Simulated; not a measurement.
Starting geometry of a relaxation: C2H10Ge2 (intended: SMILES [CH3][GeH]([CH3])[GeH3]), force-field geometry of the drawing.

```xyz
14

C     -0.7123     1.7272     0.4043
Ge    -0.3280     0.0513    -0.5019
C     -1.2281    -1.4028     0.4217
Ge     2.0321    -0.3375    -0.4750
H     -1.8066     1.9082     0.3971
H     -0.1953     2.5569    -0.1199
H     -0.3528     1.6701     1.4522
H     -0.8278     0.1255    -1.9669
H     -2.3227    -1.2232     0.4146
H     -1.0056    -2.3601    -0.0925
H     -0.8675    -1.4527     1.4696
H      2.5211    -0.4099     0.9940
H      2.7528     0.8240    -1.2056
H      2.3407    -1.6768    -1.1916
```
Charge 0, spin multiplicity 1.

Task: What does the optimisation end at, by B3LYP (VWN5)-D3(BJ)/def2-TZVP, restricted?

Result: After 5 energy evaluations the energy has fallen by 2.00 kcal/mol and the intended bonds are there. The end point (Cs): minimum.

Final geometry:
```xyz
14

C     -0.7381     1.7591     0.4096
Ge    -0.3351     0.0525    -0.4944
C     -1.2628    -1.4247     0.4273
Ge     2.0735    -0.3445    -0.4965
H     -1.8145     1.9353     0.4120
H     -0.2492     2.5892    -0.0999
H     -0.3872     1.7276     1.4415
H     -0.8343     0.1266    -1.9576
H     -2.3388    -1.2461     0.4297
H     -1.0670    -2.3732    -0.0723
H     -0.9185    -1.4962     1.4594
H      2.6054    -0.4240     0.9502
H      2.8360     0.7893    -1.2114
H      2.4306    -1.6707    -1.1976
```

Bonds are judged by distance (1.2 times the sum of covalent radii, 1.32 for bridging hydrogen, 1.5 where pieces are held stiffly; atoms across a flat four-ring of two O, N, S or halogen bridges, and doubly bridged s-block atoms, are not joined).
